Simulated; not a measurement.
Reactions of `[AlH2][O]C[SiH2][SiH3]`.

Calculated with an electronic-structure code (gas phase, PBE0-D4/def2-TZVP geometries, no zero-point term in ΔE). CCSD(T)/CBS is the MP2 limit (def2-TZVPP, def2-QZVPP) plus CCSD(T) − MP2 in def2-TZVPP, frozen cores. This one scheme is used for every species. Functionals use def2-TZVPP. def2 core potentials past Kr. For Br, In outer-core shells are correlated without core-valence functions, which leaves a few kJ/mol of doubt a bond. Scalar relativity is left out up to krypton. One conformer a species, not always the lowest.

| reaction | MP2/CBS(def2) (kJ/mol) | B2PLYP (kJ/mol) | CCSD(T)/CBS(def2) (kJ/mol) |
| --- | --- | --- | --- |
| `[AlH2][O]C[SiH2][SiH3]` + `N[SiH2]CF` → `N[SiH2]C(F)[SiH3]` + `[AlH2][O]C[SiH3]` | 7 | 12 | 12 |
| `[AlH2][O]C[SiH2][SiH3]` + `NC#C[SiH3]` → `[AlH2][NH]C#C[SiH3]` + `OC[SiH2][SiH3]` | 30 | 33 | 30 |
| `[AlH2][O]C[SiH2][SiH3]` + `F[SiH](F)F` → `F[Si](F)(F)[SiH3]` + `[AlH2][O]C[SiH3]` | 14 | 9 | 12 |
| `[AlH2][O]C[SiH2][SiH3]` + `B[SiH2]N` → `B[SiH2]N[SiH3]` + `[AlH2][O]C[SiH3]` | -61 | -56 | -53 |
| `[AlH2][O]C[SiH2][SiH3]` + `[OH][In]([OH])[SH]` → `[OH][In]([SH])[O][SiH3]` + `[AlH2][O]C[SiH3]` | -112 | -107 | -105 |
| `[AlH2][O]C[SiH2][SiH3]` + `C#CN` → `NC#C[SiH2][SiH3]` + `C[O][AlH2]` | -67 | -68 | -62 |
| `[AlH2][O]C[SiH2][SiH3]` + `C=CO[SiH2]F` → `F[SiH2]O[SiH2][SiH3]` + `C=CC[O][AlH2]` | -167 | -157 | -162 |
| `[AlH2][O]C[SiH2][SiH3]` + `C=C(N)[SiH3]` → `C=C([SiH3])[NH][AlH2]` + `OC[SiH2][SiH3]` | 40 | 45 | 39 |
| `[AlH2][O]C[SiH2][SiH3]` + `O[SiH2]O` → `O[SiH2]O[SiH2][SiH3]` + `C[O][AlH2]` | -115 | -116 | -113 |
| `[AlH2][O]C[SiH2][SiH3]` + `O[SiH](O)Br` → `O[SiH](Br)[O][AlH2]` + `OC[SiH2][SiH3]` | -25 | -25 | -26 |

Largest T1 diagnostic: 0.016, for `[OH][In]([OH])[SH]`.

Wall times of runs on species here (5 to 14 atoms): PBE0-D4/def2-TZVPP single point (25 runs), 0.6 to 4.9 s each on 2 to 4 threads; PBE0-D4/def2-TZVP relaxation (25 runs), 4.1 to 99 s each on 2 to 4 threads; CCSD(T)/def2-TZVPP single point (25 runs), 3.3 s to 17 min each on 2 to 4 threads; CCSD(T)/def2-QZVPP single point, 2.9 min on 2 threads. They ran on various AMD EPYC, Arm Neoverse and Intel Xeon processors (where recorded). Some hosts were shared with other jobs. The program was a development build.
